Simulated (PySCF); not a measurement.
# NMR data sheet: CH₁₂OSi₅

- Formula: CH12OSi5
- SMILES: C[Si@H]1[SiH2]O[SiH2][SiH2][SiH2]1
- Point group of the computed structure: C1
- Degrees of unsaturation: 1
- Carbon signals: 1
- Proton signals: 10

Mapped SMILES: `[CH3:1][Si@H:2]1[SiH2:3][O:4][SiH2:5][SiH2:6][SiH2:7]1` (H(Xn): hydrogen on atom n). Ha(Si3), Ha(Si5), Ha(Si6), Ha(Si7) are cis to C1 on the ring; Hb(Si3), Hb(Si5), Hb(Si6), Hb(Si7) are trans to C1 on the ring.

How the numbers were obtained: NMR shieldings at PBE0/pcSseg-1/GIAO, coordinates at the GFN2-xTB level, in PySCF (fast rotation and ring inversion assumed for equivalent nuclei, non-relativistic, in vacuum, one computed conformer).

References, each an isolated molecule treated in the same way: ¹H, ¹³C, ²⁹Si vs TMS; ¹⁷O against H2O.

| carbon | δC, type | δH (multiplicity) | HMBC from (2–3 bonds) | span of the C tensor (ppm) |
| --- | --- | --- | --- | --- |
| C1 | -7.9, CH3 | 0.13 (d) | Hb(Si3), Ha(Si3), H(Si2), Hb(Si7), Ha(Si7) | 10 |

Other nuclei:
```tsv
atoms	nucleus	environment	δ (ppm)	σ (ppm)
Hb(Si3)	¹H	hydrogen on a silicon bonded to O, Si, in a 6-membered ring	5.75	25.97
Ha(Si5)	¹H	hydrogen on a silicon bonded to O, Si, in a 6-membered ring	5.71	26.01
Hb(Si5)	¹H	hydrogen on a silicon bonded to O, Si, in a 6-membered ring	5.67	26.05
Ha(Si3)	¹H	hydrogen on a silicon bonded to O, Si, in a 6-membered ring	5.66	26.06
H(Si2)	¹H	hydrogen on a silicon bonded to C, 2 Si, in a 6-membered ring	4.06	27.66
Hb(Si7)	¹H	hydrogen on a silicon bonded to 2 Si, in a 6-membered ring	3.84	27.87
Ha(Si7)	¹H	hydrogen on a silicon bonded to 2 Si, in a 6-membered ring	3.66	28.06
Hb(Si6)	¹H	hydrogen on a silicon bonded to 2 Si, in a 6-membered ring	3.29	28.42
Ha(Si6)	¹H	hydrogen on a silicon bonded to 2 Si, in a 6-membered ring	3.26	28.46
Si3	²⁹Si	silicon bonded to O, Si, 2 H, in a 6-membered ring	-25.2	374.4
Si5	²⁹Si	silicon bonded to O, Si, 2 H, in a 6-membered ring	-27.5	376.7
Si2	²⁹Si	silicon bonded to C, 2 Si, H, in a 6-membered ring	-99.8	449.0
Si7	²⁹Si	silicon bonded to 2 Si, 2 H, in a 6-membered ring	-128.2	477.3
Si6	²⁹Si	silicon bonded to 2 Si, 2 H, in a 6-membered ring	-144.0	493.1
O4	¹⁷O	oxygen bonded to 2 Si, in a 6-membered ring	-7.1	343.1
```

δC -7.9: methyl carbon bonded to Si; an electropositive neighbour leaves it electron-rich and shielded. δH 5.75, 5.71, 5.67, 5.66: hydrogen on a silicon bonded to O, Si, in a 6-membered ring. δH 4.06: hydrogen on a silicon bonded to C, 2 Si, in a 6-membered ring. δH 3.84, 3.66, 3.29, 3.26: hydrogen on a silicon bonded to 2 Si, in a 6-membered ring. δH 0.13: hydrogen on a methyl carbon bonded to Si; an electropositive neighbour shields it, as in TMS itself.

Shifts are as computed. Against solution values, carbons near 30 ppm lie about +3 ppm off and those near 130 ppm about +5 ppm. Of 1211 compounds with measured shifts, 218 miss one by over three times the rms of a fit or turn the order of signals round; such compounds aren't used in these exercises. Experimental scales use liquid or dissolved standards, which lie at an offset from isolated H2O (liquid H2O: subtract about 36 ppm). Multiplicities follow the n + 1 count of equivalent neighbours, as no J values were calculated; m marks all less simple cases, F and P coupling included.

The PBE0/pcSseg-1 NMR shielding run behind this (19 atoms in its input) took 45 s (wall time) on one thread of Arm Neoverse V1, with a peak memory of 0.9 GiB. The host was shared with other jobs, which can slow a run.
